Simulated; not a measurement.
Reactions of ClH5NOSbSi, SMILES `N[Si](O)(Cl)[SbH2]`.

Calculated with an electronic-structure code (gas phase, PBE0-D4/def2-TZVP geometries, no zero-point term in ΔE). CCSD(T)/CBS adds triple-zeta CCSD(T) − MP2 to the extrapolated MP2 energy (def2 sets, frozen cores). This one scheme is used for every species. DFT in def2-TZVPP. Elements past krypton have def2 core potentials. For Ge, Sb outer-core shells are correlated without core-valence functions, which leaves a few kJ/mol of doubt a bond. Scalar relativity is left out up to krypton. Each species was taken in one conformer, which may not be the lowest.

```json
{"reaction": "`N[Si](O)(Cl)[SbH2]` + `[NH2][GeH3]` → `N[Si](N)(O)Cl` + `[GeH3][SbH2]`", "ωB97M-V (kJ/mol)": "-104", "MP2/CBS(def2) (kJ/mol)": "-99", "CCSD(T)/CBS(def2) (kJ/mol)": "-99"}
{"reaction": "`N[Si](O)(Cl)[SbH2]` + `C#CO` → `C#C[O][SbH2]` + `N[SiH](O)Cl`", "ωB97M-V (kJ/mol)": "11", "MP2/CBS(def2) (kJ/mol)": "15", "CCSD(T)/CBS(def2) (kJ/mol)": "13"}
{"reaction": "`N[Si](O)(Cl)[SbH2]` + `CBCC` → `C[BH][SbH2]` + `CC[Si](N)(O)Cl`", "ωB97M-V (kJ/mol)": "15", "MP2/CBS(def2) (kJ/mol)": "16", "CCSD(T)/CBS(def2) (kJ/mol)": "14"}
{"reaction": "`N[Si](O)(Cl)[SbH2]` + `C[SiH]([AlH2])Cl` → `C[SiH]([AlH2])[SbH2]` + `N[Si](O)(Cl)Cl`", "ωB97M-V (kJ/mol)": "-36", "MP2/CBS(def2) (kJ/mol)": "-39", "CCSD(T)/CBS(def2) (kJ/mol)": "-36"}
{"reaction": "`N[Si](O)(Cl)[SbH2]` + `NC[SiH3]` → `N[SiH](O)Cl` + `N[CH]([SiH3])[SbH2]`", "ωB97M-V (kJ/mol)": "56", "MP2/CBS(def2) (kJ/mol)": "50", "CCSD(T)/CBS(def2) (kJ/mol)": "51"}
{"reaction": "`N[Si](O)(Cl)[SbH2]` + `C=CN=C` → `C=C[Si](N)(O)Cl` + `C=[N][SbH2]`", "ωB97M-V (kJ/mol)": "15", "MP2/CBS(def2) (kJ/mol)": "19", "CCSD(T)/CBS(def2) (kJ/mol)": "17"}
{"reaction": "`N[Si](O)(Cl)[SbH2]` + `[OH][GeH]([F])[SiH3]` → `N[SiH](O)[SbH2]` + `[OH][GeH]([F])[SiH2]Cl`", "ωB97M-V (kJ/mol)": "31", "MP2/CBS(def2) (kJ/mol)": "32", "CCSD(T)/CBS(def2) (kJ/mol)": "31"}
{"reaction": "`N[Si](O)(Cl)[SbH2]` + `CCOCN` → `NC[O][SbH2]` + `CC[Si](N)(O)Cl`", "ωB97M-V (kJ/mol)": "-44", "MP2/CBS(def2) (kJ/mol)": "-46", "CCSD(T)/CBS(def2) (kJ/mol)": "-43"}
{"reaction": "`N[Si](O)(Cl)[SbH2]` + `CC(C)Cl` → `N[Si](O)(Cl)Cl` + `C[CH](C)[SbH2]`", "ωB97M-V (kJ/mol)": "-88", "MP2/CBS(def2) (kJ/mol)": "-95", "CCSD(T)/CBS(def2) (kJ/mol)": "-89"}
{"reaction": "`N[Si](O)(Cl)[SbH2]` + NH₃ → `N[Si](N)(O)Cl` + `[SbH3]`", "ωB97M-V (kJ/mol)": "-52", "MP2/CBS(def2) (kJ/mol)": "-36", "CCSD(T)/CBS(def2) (kJ/mol)": "-42"}
```

Largest T1 diagnostic: 0.015, for `C#C[O][SbH2]`.

Wall-clock times of runs on species here (4 to 14 atoms): PBE0-D4/def2-TZVPP single point (27 runs), 0.35 to 9.5 s each on 2 to 4 threads, plus one NVIDIA H100 GPU for one of the runs; wB97M-V/def2-TZVPP single point (27 runs), 1.6 to 31 s each on 2 to 4 threads, plus one NVIDIA H100 GPU for one of the runs; PBE0-D4/def2-TZVP relaxation (27 runs), 1.9 s to 2.9 min each on 2 to 4 threads, plus one NVIDIA H100 GPU for 3 of the runs; PBE0-D4/def2-TZVP vibrational analysis (22 runs), 3.5 s to 4 min each on 2 to 4 threads, plus one NVIDIA H100 GPU for one of the runs. They ran on various AMD EPYC, Arm Neoverse and Intel Xeon processors (where recorded). Some hosts and some GPUs were shared with other jobs. The program was a development build.
